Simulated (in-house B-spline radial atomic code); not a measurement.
Ionisation energies with and without relativity, with size and susceptibility from the Dirac run. Dirac energy differences include first-order Breit, QED and recoil terms. NIST's values go from ground level to ground level; the uncertainty of those that are theory runs from under 0.1 % in few-electron ions to several per cent in heavy many-electron ones. Computed with an all-electron radial atomic-structure program (B-spline basis): non-relativistic Hartree-Fock and Dirac-Hartree-Fock, averages of the configuration (point nuclei without relativity, finite nuclei with it).

For ions that NIST doesn't list, the configuration is carried over from the isoelectronic series.

Some pairs differ by more than the removed electron.

```json
{"ion": "He", "configuration": "1s2", "configuration after": "1s1", "ionisation non-relativistic (eV)": "23.448", "ionisation Dirac Breit and QED (eV)": "23.443", "tabulated value (eV)": "24.58739", "tabulated kind": "measured", "radius at density 0.001 (bohr)": "2.5", "diamagnetic susceptibility (10⁻⁶ cm³/mol)": "-1.8766"}
{"ion": "Li", "configuration": "[He] 2s1", "configuration after": "1s2", "ionisation non-relativistic (eV)": "5.342", "ionisation Dirac Breit and QED (eV)": "5.342", "tabulated value (eV)": "5.391715", "tabulated kind": "measured", "radius at density 0.001 (bohr)": "4.169", "diamagnetic susceptibility (10⁻⁶ cm³/mol)": "-14.754"}
{"ion": "Mg", "configuration": "[Ne] 3s2", "configuration after": "[Ne] 3s1", "ionisation non-relativistic (eV)": "?", "ionisation Dirac Breit and QED (eV)": "?", "tabulated value (eV)": "?", "tabulated kind": "measured", "radius at density 0.001 (bohr)": "?", "diamagnetic susceptibility (10⁻⁶ cm³/mol)": "?"}
{"ion": "Si", "configuration": "[Ne] 3s2 3p2", "configuration after": "[Ne] 3s2 3p1", "ionisation non-relativistic (eV)": "7.115", "ionisation Dirac Breit and QED (eV)": "7.104", "tabulated value (eV)": "8.15168", "tabulated kind": "measured", "radius at density 0.001 (bohr)": "4.464", "diamagnetic susceptibility (10⁻⁶ cm³/mol)": "-25.921"}
{"ion": "Co", "configuration": "[Ar] 3d7 4s2", "configuration after": "[Ar] 3d8", "ionisation non-relativistic (eV)": "6.198", "ionisation Dirac Breit and QED (eV)": "6.640", "tabulated value (eV)": "7.88101", "tabulated kind": "measured", "radius at density 0.001 (bohr)": "4.502", "diamagnetic susceptibility (10⁻⁶ cm³/mol)": "-30.775"}
{"ion": "Ni", "configuration": "[Ar] 3d8 4s2", "configuration after": "[Ar] 3d9", "ionisation non-relativistic (eV)": "6.115", "ionisation Dirac Breit and QED (eV)": "6.618", "tabulated value (eV)": "7.639878", "tabulated kind": "measured", "radius at density 0.001 (bohr)": "4.435", "diamagnetic susceptibility (10⁻⁶ cm³/mol)": "-29.496"}
{"ion": "Cs", "configuration": "[Xe] 6s1", "configuration after": "[Kr] 4d10 5s2 5p6", "ionisation non-relativistic (eV)": "3.356", "ionisation Dirac Breit and QED (eV)": "3.475", "tabulated value (eV)": "3.893906", "tabulated kind": "measured", "radius at density 0.001 (bohr)": "4.627", "diamagnetic susceptibility (10⁻⁶ cm³/mol)": "-74.134"}
{"ion": "Ba", "configuration": "[Xe] 6s2", "configuration after": "[Xe] 6s1", "ionisation non-relativistic (eV)": "4.134", "ionisation Dirac Breit and QED (eV)": "4.277", "tabulated value (eV)": "5.211665", "tabulated kind": "measured", "radius at density 0.001 (bohr)": "5.56", "diamagnetic susceptibility (10⁻⁶ cm³/mol)": "-82.027"}
{"ion": "Pm", "configuration": "[Xe] 4f5 6s2", "configuration after": "[Xe] 4f5 6s1", "ionisation non-relativistic (eV)": "?", "ionisation Dirac Breit and QED (eV)": "?", "tabulated value (eV)": "?", "tabulated kind": "measured", "radius at density 0.001 (bohr)": "?", "diamagnetic susceptibility (10⁻⁶ cm³/mol)": "?"}
{"ion": "Ir", "configuration": "[Xe] 4f14 5d7 6s2", "configuration after": "[Xe] 4f14 5d7 6s1", "ionisation non-relativistic (eV)": "?", "ionisation Dirac Breit and QED (eV)": "?", "tabulated value (eV)": "?", "tabulated kind": "measured", "radius at density 0.001 (bohr)": "?", "diamagnetic susceptibility (10⁻⁶ cm³/mol)": "?"}
{"ion": "Pb", "configuration": "[Xe] 4f14 5d10 6s2 6p2", "configuration after": "[Xe] 4f14 5d10 6s2 6p1", "ionisation non-relativistic (eV)": "6.207", "ionisation Dirac Breit and QED (eV)": "6.155", "tabulated value (eV)": "7.41668", "tabulated kind": "measured", "radius at density 0.001 (bohr)": "4.8", "diamagnetic susceptibility (10⁻⁶ cm³/mol)": "-59.221"}
{"ion": "Sg", "configuration": "[Rn] 5f14 6d4 7s2", "configuration after": "[Rn] 5f14 6d3 7s2", "ionisation non-relativistic (eV)": "9.737", "ionisation Dirac Breit and QED (eV)": "6.300", "tabulated value (eV)": "7.8", "tabulated kind": "semi-empirical", "radius at density 0.001 (bohr)": "4.852", "diamagnetic susceptibility (10⁻⁶ cm³/mol)": "-68.612"}
{"ion": "Og", "configuration": "[Rn] 5f14 6d10 7s2 7p6", "configuration after": "[Rn] 5f14 6d10 7s2 7p5", "ionisation non-relativistic (eV)": "10.155", "ionisation Dirac Breit and QED (eV)": "11.470", "tabulated value (eV)": "-", "tabulated kind": "-", "radius at density 0.001 (bohr)": "4.864", "diamagnetic susceptibility (10⁻⁶ cm³/mol)": "-78.268"}
```

Task: Fill in the row of Mg.

Result: ionisation non-relativistic (eV): 6.608; ionisation Dirac Breit and QED (eV): 6.617; tabulated value (eV): 7.646236; radius at density 0.001 (bohr): 4.586; diamagnetic susceptibility (10⁻⁶ cm³/mol): -23.389.

Task: Fill in the row of Pm.

Result: ionisation non-relativistic (eV): 4.404; ionisation Dirac Breit and QED (eV): 4.623; tabulated value (eV): 5.58187; radius at density 0.001 (bohr): 5.4; diamagnetic susceptibility (10⁻⁶ cm³/mol): -72.918.

Task: Fill in the row of Ir.

Result: ionisation non-relativistic (eV): 6.445; ionisation Dirac Breit and QED (eV): 7.758; tabulated value (eV): 8.96702; radius at density 0.001 (bohr): 4.597; diamagnetic susceptibility (10⁻⁶ cm³/mol): -52.646.

Time and hardware: 52 timed runs behind this took 0.02 to 3.4 s of wall time each (median 0.2 s), on one thread (processor not recorded).
